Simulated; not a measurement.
Bk2+, configuration [Hg] 5f9 6p5 7s1 (not the ground configuration). All-electron calculation, scalar-relativistic Kohn-Sham, LDA (Slater exchange, Perdew-Zunger correlation), spin-polarised, spherical densities, finite nucleus; open shells are filled with parallel spins first (spin-orbit coupling, left out, can overturn this in heavy ions); Fermi nuclear charge, rms radius 5.82 fm (estimated from 0.836 A^(1/3) + 0.57 fm). Program: a radial shooting solver on a logarithmic mesh with Libxc functionals.

Unscreened Slater integrals over Kohn-Sham orbitals (cm^-1). They are taken over the spin-up orbitals.

integral,value
"F0(7s,7s)",62030
"F0(7s,5f)",77608
"G3(7s,5f)",5197.5
"F0(7s,6p)",74717
"G1(7s,6p)",8538.0
"F0(7s,6s)",76791
"G0(7s,6s)",3484.7
"F0(5f,5f)",168710
"F2(5f,5f)",83076
"F4(5f,5f)",53970
"F6(5f,5f)",39522
"F0(5f,6p)",135370
"F2(5f,6p)",60130
"G2(5f,6p)",40206
"G4(5f,6p)",29541
"F0(5f,6s)",156390
"G3(5f,6s)",49583
"F0(6p,6p)",120420
"F2(6p,6p)",65848
"F0(6p,6s)",132010
"G1(6p,6s)",81205
"F0(6s,6s)",149560

Derived for the open shells (J is the average intra-shell exchange parameter used in DFT+U). 5f: F4/F2 = 0.650, F6/F2 = 0.476, J = (286 F2 + 195 F4 + 250 F6)/6435 = 6863 cm^-1. 6p: J = F2/5 = 13170 cm^-1.

The run behind this took 0.34 s of wall time on one thread (processor not recorded).
